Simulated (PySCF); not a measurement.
Job file and geometry (Å, from GFN2-xTB) of an NMR shielding run on SMILES [BH3-][NH2+]C1(CCC)CC1, C6H16BN, GIAO PBE0/pcSseg-1 NMR shielding, non-relativistic, gas phase in PySCF; density fitting, a coarse starting grid and PySCF grid level 2 are the driver's defaults:

```
$ OMP_NUM_THREADS=1 python probes_run.py task.json out

{"job": {"kind": "nmr", "xc": "PBE0", "basis": "pcSseg-1"}, "charge": 0, "multiplicity": 1}
B     -1.890571    -1.713141    -0.433447
N     -1.381317    -0.545924     0.628791
C     -0.649381     0.590373     0.093861
C      0.653821     0.214190    -0.573450
C      1.664728    -0.391889     0.403147
C      3.026881    -0.575131    -0.254446
C     -0.745071     1.886036     0.852285
C     -1.471926     1.713472    -0.454140
H     -2.650700    -2.377203     0.205902
H     -2.418265    -1.138967    -1.332560
H     -0.929493    -2.332420    -0.768572
H     -0.821804    -1.031113     1.324722
H     -2.235705    -0.222836     1.070897
H      1.084801     1.108689    -1.026603
H      0.440336    -0.501615    -1.367930
H      1.305916    -1.365689     0.743225
H      1.767262     0.260111     1.275439
H      3.431939     0.382720    -0.573895
H      3.729562    -1.028872     0.440378
H      2.940845    -1.218891    -1.126254
H     -1.329355     1.917167     1.761246
H      0.117186     2.534861     0.875721
H     -2.546350     1.614724    -0.436485
H     -1.105072     2.241112    -1.320274
```

Problem. What does the program print?

Solution. 
```
coarse grid: 18584 points
cycle   1  E = -317.2789281376  dE =  8.421e-01  |g| = 5.149e-01  |ddm| = 4.096e+00
cycle   2  E = -317.2912108069  dE = -1.228e-02  |g| = 5.064e-01  |ddm| = 1.101e+00
cycle   3  E = -317.3604241634  dE = -6.921e-02  |g| = 5.472e-02  |ddm| = 4.992e-01
cycle   4  E = -317.3609883951  dE = -5.642e-04  |g| = 2.533e-02  |ddm| = 7.472e-02
cycle   5  E = -317.3611406507  dE = -1.523e-04  |g| = 6.043e-03  |ddm| = 3.047e-02
cycle   6  E = -317.3611486489  dE = -7.998e-06  |g| = 1.993e-03  |ddm| = 7.918e-03
final grid: 175400 points
cycle   7  E = -317.4085512259  dE = -9.172e-05  |g| = 1.150e-02  |ddm| = 5.346e-02
cycle   8  E = -317.4085408872  dE =  1.034e-05  |g| = 1.331e-02  |ddm| = 2.271e-02
cycle   9  E = -317.4085853104  dE = -4.442e-05  |g| = 1.096e-03  |ddm| = 1.255e-02
cycle  10  E = -317.4085855682  dE = -2.578e-07  |g| = 3.374e-04  |ddm| = 1.311e-03
cycle  11  E = -317.4085855925  dE = -2.435e-08  |g| = 6.657e-05  |ddm| = 3.094e-04
cycle  12  E = -317.4085855937  dE = -1.148e-09  |g| = 1.834e-05  |ddm| = 8.615e-05
cycle  13  E = -317.4085855938  dE = -9.277e-11  |g| = 2.942e-06  |ddm| = 2.098e-05
converged SCF energy = -317.4085855938

GIAO shielding tensors (ppm)
atom      isotropic    diamagn.    paramagn.     s11        s22        s33       span
  0 B      126.523     189.994     -63.471    109.194    114.770    155.605     46.411
  1 N      198.393     319.450    -121.056    168.794    199.231    227.155     58.361
  2 C      146.562     247.722    -101.160    117.840    128.902    192.944     75.104
  3 C      149.334     248.073     -98.739    124.073    150.078    173.852     49.779
  4 C      164.599     249.962     -85.362    150.873    168.861    174.064     23.191
  5 C      170.333     244.454     -74.121    157.940    164.626    188.433     30.493
  6 C      171.379     254.406     -83.027    133.377    177.018    203.743     70.366
  7 C      171.172     253.774     -82.601    135.971    176.513    201.033     65.063
  8 H       29.867      30.407      -0.540     26.637     27.572     35.392      8.755
  9 H       29.834      31.376      -1.543     26.366     27.886     35.249      8.883
 10 H       29.689      31.562      -1.874     26.001     28.156     34.908      8.907
 11 H       28.140      34.641      -6.502     21.899     26.610     35.910     14.011
 12 H       29.693      33.423      -3.730     21.390     28.663     39.026     17.636
 13 H       31.424      34.579      -3.155     25.395     32.407     36.471     11.076
 14 H       28.590      32.920      -4.329     24.248     29.239     32.285      8.037
 15 H       30.145      33.454      -3.308     24.409     31.711     34.315      9.906
 16 H       30.555      33.328      -2.773     24.925     31.857     34.883      9.958
 17 H       30.887      28.820       2.067     26.313     29.206     37.141     10.827
 18 H       30.367      27.124       3.244     25.435     27.398     38.269     12.835
 19 H       30.598      28.669       1.929     25.903     28.974     36.917     11.014
 20 H       31.512      32.767      -1.255     26.182     28.483     39.872     13.690
 21 H       31.221      32.822      -1.601     25.645     28.181     39.837     14.192
 22 H       30.953      32.369      -1.416     25.876     27.641     39.344     13.468
 23 H       31.054      32.305      -1.251     25.262     28.104     39.795     14.533
```

Size and cost of the density-fitted run: 216 basis functions, 81 s wall time on 1 thread of an Arm Neoverse N1, shared host; peak memory 1.1 GiB.
